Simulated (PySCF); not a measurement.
Isotope clusters of molecular radical cations, worked from isotope masses and abundances (centroid m/z, relative intensity):

1. 184.0079 (100.0), 185.0095 (10.6), 186.0056 (3.7)
2. 202.0005 (100.0), 203.0013 (14.6), 203.9979 (7.5), 204.9989 (0.7)
3. 162.9667 (53.2), 163.9666 (6.2), 164.9645 (74.1), 165.9655 (28.2), 166.9636 (100.0), 167.9634 (12.6), 168.9630 (26.2), 169.9633 (2.7), 170.9607 (1.5)
4. 227.9435 (2.4), 229.9412 (2.4), 230.9425 (1.0), 231.9405 (35.9), 232.9419 (21.3), 233.9400 (71.5), 234.9416 (31.5), 235.9403 (100.0), 236.9414 (13.2), 237.9393 (37.2), 238.9427 (2.4), 239.9430 (17.8), 240.9464 (1.2), 241.9411 (4.5)

Lines and terms under 0.3 % are left out. Candidates, as SMILES:
A. `F[Si](F)(F)[Si@@H](P)C1CCC1`
B. `FC(F)(C1CPCC=1[SiH3])F`
C. `C=[CH][Sn]([Cl])([CH]=C)[CH]=C`
D. `[SiH3][CH2][GeH2][NH][SiH3]`

Match clusters and compounds, and give each formula.

1 = B, C5H8F3PSi, monoisotopic mass of the neutral 184.0085 u; relative to that species, one 13C gives 5.4 % at +1, one 29Si gives 5.1 % at +1 and one 30Si gives 3.3 % at +2.
2 = A, C4H10F3PSi2, monoisotopic mass of the neutral 202.0011 u; relative to that species, one 29Si gives 10.2 % at +1, one 13C gives 4.3 % at +1 and one 30Si gives 6.7 % at +2.
3 = D, CH11GeNSi2, monoisotopic mass of the neutral 166.9642 u; relative to that species, one 70Ge gives 57.4 % at -4, one 72Ge gives 75.9 % at -2, one 73Ge gives 21.3 % at -1, one 29Si gives 10.2 % at +1, one 13C gives 1.1 % at +1, one 15N gives 0.4 % at +1, one 76Ge gives 21.0 % at +2 and one 30Si gives 6.7 % at +2.
4 = C, C6H9ClSn, monoisotopic mass of the neutral 235.9415 u; relative to that species, one 112Sn gives 3.0 % at -8, one 114Sn gives 2.0 % at -6, one 115Sn gives 1.0 % at -5, one 116Sn gives 44.6 % at -4, one 117Sn gives 23.6 % at -3, one 118Sn gives 74.3 % at -2, one 119Sn gives 26.4 % at -1, one 13C gives 6.5 % at +1, one 37Cl gives 32.0 % at +2, one 122Sn gives 14.2 % at +2 and one 124Sn gives 17.8 % at +4.

Weight all lines of cluster 4 by their intensities. What mean results?

235.298 u over all lines, faint ones too (the ion lacks one electron, 0.0005 u); standard atomic weights give 235.298 g/mol for C6H9ClSn.

Give the exact less the nominal mass of each, in mDa.

C4H10F3PSi2 +1.1, C5H8F3PSi +8.5, C6H9ClSn -58.5, CH11GeNSi2 -35.8 (neutral, monoisotopic).

Abundances used (%; other tables differ somewhat): 12C 98.93, 13C 1.07; 28Si 92.2297, 29Si 4.6832, 30Si 3.0872; 1H 99.9885, 2H 0.0115; 70Ge 20.84, 72Ge 27.54, 73Ge 7.73, 74Ge 36.28, 76Ge 7.61; 14N 99.632, 15N 0.368; 112Sn 0.97, 114Sn 0.66, 115Sn 0.34, 116Sn 14.54, 117Sn 7.68, 118Sn 24.22, 119Sn 8.59, 120Sn 32.58, 122Sn 4.63, 124Sn 5.79; 35Cl 75.78, 37Cl 24.22.

A cluster can't tell isomers apart.

Masses and patterns are calculated from tabulated isotope masses and abundances.

Run times: 4 timed runs behind this (inputs of 16 to 20 atoms) needed 47 s to 3.9 min of wall time each, on one thread of Arm Neoverse N1 or Arm Neoverse V1 (where recorded). Some hosts were shared with other jobs, which can slow a run.
